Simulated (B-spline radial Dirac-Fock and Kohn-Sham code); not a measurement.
X-ray lines that fill the L1 vacancy in Ra³⁺

System: radium as Ra³⁺ in the configuration 1s2 2s2 2p6 3s2 3p6 3d10 4s2 4p6 4d10 4f14 5s2 5p6 5d10 6s2 6p5.

Level of theory: a relativistic independent-particle model: LDA orbitals of the hole state, radiative multipoles to third order, Auger rates from the Coulomb interaction with a continuum orbital, Dirac-Fock energies; a radial atomic solver.

```csv
line,multipole,energy (eV),width (meV),share (%)
L1-L2,E1,754.7,0.267,0.0137
L1-L3,E1,3794.1,85.2,4.36
L1-M2,E1,14748.6,671,34.3
L1-M3,E1,15447.0,648,33.1
L1-M4,E2,15988.3,28.3,1.45
L1-M5,E2,16130.9,42.2,2.16
L1-N2,E1,18174.5,177,9.07
L1-N3,E1,18353.8,192,9.82
L1-N4,E2,18597.4,4.51,0.231
L1-N5,E2,18630.7,7.22,0.369
L1-O2,E1,19040.0,40.7,2.08
L1-O3,E1,–,44.5,2.27
L1-O4,E2,19166.9,0.745,0.0381
L1-O5,E2,19172.5,1.20,0.0614
L1-P2,E1,19224.2,6.10,0.312
L1-P3,E1,19230.9,6.61,0.338
```

The listed lines hold 100.0 % of the radiative rate. A dash stands for an energy that rests on an unreliable hole state. The radiative width is 1.96 eV in the length form and 1.97 eV in the velocity form; the two differ because the transition energies are not eigenvalue differences of the potential that gave the orbitals.

Values without a named source are computed, but for edge energies of neutral atoms, which are taken from tables.
